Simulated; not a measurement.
A set of 12 reactions (hydrogen abstraction), with CCSD(T)/CBS values in kJ/mol:

```json
{"reaction": "`N[SiH](N)F` + F• → `N[Si](N)F`• + H–F", "ΔE": "-165.9"}
{"reaction": "`F[SiH](F)[SiH3]` + F• → `F[SiH](F)[SiH2]`• + H–F", "ΔE": "-203.1"}
{"reaction": "`N[SiH](N)F` + `F[C](F)F`• → `[NH][SiH](N)F`• + `FC(F)F`", "ΔE": "34.9"}
{"reaction": "`C[SiH2]O` + `[OH]`• → `C[SiH]O`• + H₂O", "ΔE": "-116.5"}
{"reaction": "`FC(F)(F)S` + `[SiH3]`• → `FC(F)(F)[S]`• + SiH₄", "ΔE": "-3.0"}
{"reaction": "`N[SiH](N)F` + `[SiH3]`• → `[NH][SiH](N)F`• + SiH₄", "ΔE": "106.9"}
{"reaction": "`SBCl` + `[OH]`• → `S[B]Cl`• + H₂O", "ΔE": "-72.6"}
{"reaction": "`C[O][SnH2][SH]` + `[CH3]`• → `C[O][SnH][SH]`• + CH₄", "ΔE": "-148.1"}
{"reaction": "`ClBBr` + H• → `Cl[B]Br`• + H₂", "ΔE": "-1.6"}
{"reaction": "`[CH3][GeH]([F])[SH]` + `[CH3]`• → `[CH3][Ge]([F])[SH]`• + CH₄", "ΔE": "-96.4"}
{"reaction": "`[LiH]` + `[OH]`• → Li• + H₂O", "ΔE": "-283.1"}
{"reaction": "`FC(F)(F)S` + `[OH]`• → `FC(F)(F)[S]`• + H₂O", "ΔE": "-125.6"}
```

Program: an electronic-structure code. Geometries: PBE0-D4/def2-TZVP. ΔE: electronic, gas phase. CCSD(T)/CBS is the MP2 limit (def2-TZVPP, def2-QZVPP) plus CCSD(T) − MP2 in def2-TZVPP, frozen cores. This one scheme is used for every species, atoms too. Functionals use def2-TZVPP. Open shells (•) are unrestricted, without spin–orbit coupling. Spin–orbit coupling would lower the free atoms: a little for F. Elements past krypton have def2 core potentials. Bonds to Br, Ge, Li, Sn are less sure, by a few kJ/mol each and by 10 to 20 or more in all where they break to atoms, as the def2 sets lack core-valence functions. Scalar relativity is left out up to krypton. Each species was taken in one conformer, which may not be the lowest.

**Question.** Give the mean, mean absolute and largest difference (level minus CCSD(T)/CBS, kJ/mol) for: PBE-D4, r2SCAN-D4, PBE0-D4, ωB97X-V, B2PLYP, PBE, PBE0, HF/def2-TZVPP, MP2/def2-TZVPP, SCS-MP2/def2-TZVPP, CCSD(T)/def2-TZVPP, HF/def2-QZVPP, MP2/def2-QZVPP, HF/CBS(def2). (Best estimate.)

**Answer.** Computed: 
```
             level   mean  mean absolute  largest
            PBE-D4  -11.9           14.5    -29.9
         r2SCAN-D4   -1.8            6.2    -16.1
           PBE0-D4   -0.1            5.1    -13.2
           ωB97X-V    5.5            9.8     19.6
            B2PLYP   -0.1            5.6    -12.2
               PBE  -12.6           14.9    -30.3
              PBE0   -0.7            5.0    -13.7
     HF/def2-TZVPP   38.7           55.0    108.0
    MP2/def2-TZVPP   -5.3           13.6    -34.8
SCS-MP2/def2-TZVPP    1.3            4.8    -15.4
CCSD(T)/def2-TZVPP    3.6            5.4     13.4
     HF/def2-QZVPP   38.1           54.3    105.6
    MP2/def2-QZVPP   -7.5           16.9    -35.4
      HF/CBS(def2)   38.0           54.2    105.4
```

The largest T1 diagnostic in the set is 0.018, for `C[O][SnH][SH]`• (customary mark 0.045).

CCSD(T)/CBS is a level of theory with its own doubt, and the functionals carry their triple-zeta basis error, so these figures describe this set and don't rank the functionals.

Wall-clock times of runs on species here (2 to 10 atoms): PBE-D4/def2-TZVPP single point (28 runs), 0.1 to 12 s each on 2 to 4 threads; r2SCAN-D4/def2-TZVPP single point (28 runs), 0.2 to 25 s each on 2 to 4 threads; wB97X-V/def2-TZVPP single point (28 runs), 0.15 to 24 s each on 2 to 4 threads; CCSD(T)/def2-TZVPP single point (28 runs), 0.1 s to 6.5 min each on 2 to 4 threads, plus one NVIDIA H100 GPU for 6 of the runs; PBE0-D4/def2-TZVP relaxation (28 runs), 0.15 s to 1.8 min each on 2 to 4 threads, plus one NVIDIA H100 GPU for 2 of the runs; PBE0-D4/def2-TZVP vibrational analysis (26 runs), 0.15 s to 3.8 min each on 2 to 4 threads. They ran on various AMD EPYC, Arm Neoverse and Intel Xeon processors (where recorded). Some hosts and some GPUs were shared with other jobs. The program was a development build.
